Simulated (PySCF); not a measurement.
Intended: F₂Si, charge +1, doublet, geometry from GFN2-xTB (a state made from the parent by changing its charge; the spin is typed, not shown lowest), R2SCAN/6-311G** in PySCF.

PySCF was given this input:
```python
from pyscf import gto, scf, dft

mol = gto.M(
    atom='''
F    -1.315517   -0.404628    0.010450
Si   -0.017402    0.449927    0.037357
F     1.342587   -0.295259   -0.068561
''',
    basis='6-311g**',
    charge=1,
    spin=1,
    verbose=4,
)

mf = dft.UKS(mol)
mf.xc = 'r22scan'
mf.kernel()
mf.analyze()
```

The log (banner, timings and long lists left out):

```
[INPUT] Mole.unit = angstrom
[INPUT] Symbol           X                Y                Z      unit          X                Y                Z       unit  Magmom
[INPUT]  1 F     -1.315517000000  -0.404628000000   0.010450000000 AA   -2.485966842209  -0.764636102331   0.019747638002 Bohr   0.0
[INPUT]  2 Si    -0.017402000000   0.449927000000   0.037357000000 AA   -0.032885014020   0.850238806047   0.070594498835 Bohr   0.0
[INPUT]  3 F      1.342587000000  -0.295259000000  -0.068561000000 AA    2.537121728401  -0.557958645813  -0.129561512826 Bohr   0.0

nuclear repulsion = 101.896458033467
number of shells = 28
number of NR pGTOs = 107
number of NR cGTOs = 62
basis = 6-311g**
ecp = {}

******** <class 'pyscf.dft.uks.UKS'> ********
method = UKS
initial guess = minao
damping factor = 0
level_shift factor = 0
DIIS = <class 'pyscf.scf.diis.CDIIS'>
diis_start_cycle = 1
diis_space = 8
diis_damp = 0
SCF conv_tol = 1e-09
SCF conv_tol_grad = None
SCF max_cycles = 50
direct_scf = True
direct_scf_tol = 1e-13
number electrons alpha = 16  beta = 15
XC library pyscf.dft.libxc version 7.1.2
    S. Lehtola, C. Steigemann, M. J. T. Oliveira, and M. A. L. Marques,  SoftwareX 7, 1–5 (2018)
XC functionals = r22scan
Traceback (most recent call last):
  File "input.py", line 17, in <module>
  File "<string>", line 2, in kernel
  File "site-packages/pyscf/scf/hf.py", line 2089, in scf
  File "site-packages/pyscf/dft/uks.py", line 184, in dump_flags
  File "site-packages/pyscf/dft/rks.py", line 367, in dump_flags
  File "site-packages/pyscf/dft/libxc.py", line 301, in xc_reference
  File "site-packages/pyscf/dft/libxc.py", line 1435, in _get_xc
  File "site-packages/pyscf/dft/libxc.py", line 1426, in _get_system_xc
  File "site-packages/pyscf/dft/libxc.py", line 1279, in __init__
  File "site-packages/pyscf/dft/libxc.py", line 686, in parse_xc
  File "site-packages/pyscf/dft/libxc.py", line 637, in parse_token
KeyError: "LibXCFunctional: name 'R22SCAN' not found."
```

Q: Diagnose this run.

A: The functional is misspelt as r22scan. The program stops before any SCF cycle: `KeyError: "LibXCFunctional: name 'R22SCAN' not found."`. Mend: type r2scan.
```diff
 mf = dft.UKS(mol)
-mf.xc = 'r22scan'
+mf.xc = 'r2scan'
 mf.kernel()
```
The mended run converges to -488.82421 Eh.
